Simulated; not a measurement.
Po+, configuration [Hg] 6p3. Calculated with a radial shooting solver on a logarithmic mesh with Libxc functionals: Dirac Kohn-Sham, PBE, spin-unpolarised, spherical densities, point nucleus; open shells are shared between the two j in proportion to 2j + 1; speed of light set to 13703.6 atomic units (100 times the physical value, a model run).

Spin-orbit splittings of the eigenvalues, e(l+1/2) - e(l-1/2), with zeta = 2 splitting/(2l+1) and mean radii in bohr:

shell  occ.  splitting (eV)  zeta (eV)  <r> j=l-1/2  <r> j=l+1/2
2p        6          0.1887     0.1258      0.06389      0.06389
3p        6         0.04166    0.02778       0.1806       0.1806
3d       10         0.01137   0.004549       0.1572       0.1572
4p        6         0.01016   0.006775       0.4149       0.4149
4d       10        0.002472  0.0009889       0.4171       0.4171
4f       14       0.0006375  0.0001821       0.4203       0.4203
5p        6        0.002004   0.001336       0.9605       0.9605
5d       10       0.0003484  0.0001394        1.154        1.154
6p        3       0.0002102  0.0001401        2.687        2.687

Cost: the calculation behind this took 0.14 s of wall time on one thread (processor not recorded).
